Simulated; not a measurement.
## Worked example: C3H7ClMg + SnH3(NH2) → C3H9MgN + SnH3Cl

Species: C3H7ClMg `C[CH](C)[Mg][Cl]`, singlet; SnH3(NH2), singlet; C3H9MgN `C[CH](C)[Mg][NH2]`, singlet; SnH3Cl `[Cl][SnH3]`, singlet. The partners trade Cl for NH2: Mg–Cl and Sn–NH2 bonds give way to Mg–NH2 and Sn–Cl.

Shapes, held fixed at every level: PBE0-D4/def2-TZVP. Programs: an electronic-structure code. Electronic energies: no zero-point or thermal term.

At CCSD(T)/def2-TZVPP; 1 Eh = 2625.50 kJ/mol:

| species | energy (Eh) |
| --- | --- |
| C3H7ClMg | -777.919571 |
| SnH3(NH2) | -271.311971 |
| C3H9MgN | -374.007839 |
| SnH3Cl | -675.203811 |

Question: Work out ΔE of the reaction at this level.

Answer: 
1. Products less reactants: (-374.007839) + (-675.203811) − [(-777.919571) + (-271.311971)] = 0.019892 Eh = +52.2 kJ/mol.

Other levels give +49.3 (B2PLYP/def2-TZVPP) to +57.2 kJ/mol (MP2/def2-SVP). No measured value is set beside it here. For atoms past krypton def2 sets carry core potentials with scalar relativity. Outer-core shells of Mg, Sn are correlated in most correlated rows, in sets that cover them unevenly.

Run times: 27 timed runs behind this (inputs of 5 to 14 atoms) took 0.65 s to 3.8 min of wall time each (median 3.7 s), on 2 to 4 threads of AMD EPYC 9R45 or Arm Neoverse V2 (where recorded). Some hosts were shared, so the times are rough. The program was a development build.
